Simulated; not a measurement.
Species: the copper ion Cu10+. Configuration: [Ne] 3s2 3p(1/2: 1, 3/2: 4) 3d(3/2: 2, 5/2: 0) (not the ground configuration).

Method: Dirac Kohn-Sham, BLYP, spin-unpolarised, spherical densities, finite nucleus; Fermi nuclear charge, rms radius 3.8823 fm; computed with a radial shooting solver on a logarithmic mesh with Libxc functionals.

Energy parts (eV):
total: -43922.511
kinetic: 44715.482
electron-nucleus: -100473.514
Hartree: 13440.594
exchange-correlation: -1605.072

Orbitals (lengths in bohr, moments of r in powers of bohr; <r^-3> diverges for s and p1/2; r(max) is where P^2 peaks; r(90%) holds 90 % of the orbital's charge):
| orbital | occ. | eigenvalue (eV) | r(max) | <r^-3> | <r> | r(90%) | small-component weight |
|---|---|---|---|---|---|---|---|
| 1s1/2 | 2 | -9132.654 | 0.03411 | - | 0.05214 | 0.0931 | 1.09e-02 |
| 2s1/2 | 2 | -1345.260 | 0.1966 | - | 0.2344 | 0.363 | 2.08e-03 |
| 2p1/2 | 2 | -1214.206 | 0.1562 | - | 0.2036 | 0.333 | 2.06e-03 |
| 2p3/2 | 4 | -1193.640 | 0.1590 | 687.4 | 0.2068 | 0.338 | 2.03e-03 |
| 3s1/2 | 2 | -360.6430 | 0.5858 | - | 0.6467 | 0.950 | 5.66e-04 |
| 3p1/2 | 1 | -318.5341 | 0.5760 | - | 0.6463 | 0.969 | 5.34e-04 |
| 3p3/2 | 4 | -315.0667 | 0.5821 | 116.8 | 0.6528 | 0.978 | 5.27e-04 |
| 3d3/2 | 2 | -246.7125 | 0.5062 | 15.32 | 0.6267 | 0.984 | 4.52e-04 |
| 3d5/2 | 0 | -246.1357 | 0.5078 | 15.03 | 0.6286 | 0.987 | 4.50e-04 |

The highest occupied level is 3d3/2 at -246.71 eV. Summed over all electrons, <r^2> = 4.787 bohr^2, which gives a Langevin (diamagnetic) susceptibility term of -3.79 x 10^-6 cm^3/mol. The density falls to 0.001 e/bohr^3 at r = 1.77 bohr. The electron density at the nucleus is 2.227e+04 e/bohr^3.

Cost: the calculation behind this took 0.08 s (wall time) on one thread (processor not recorded).
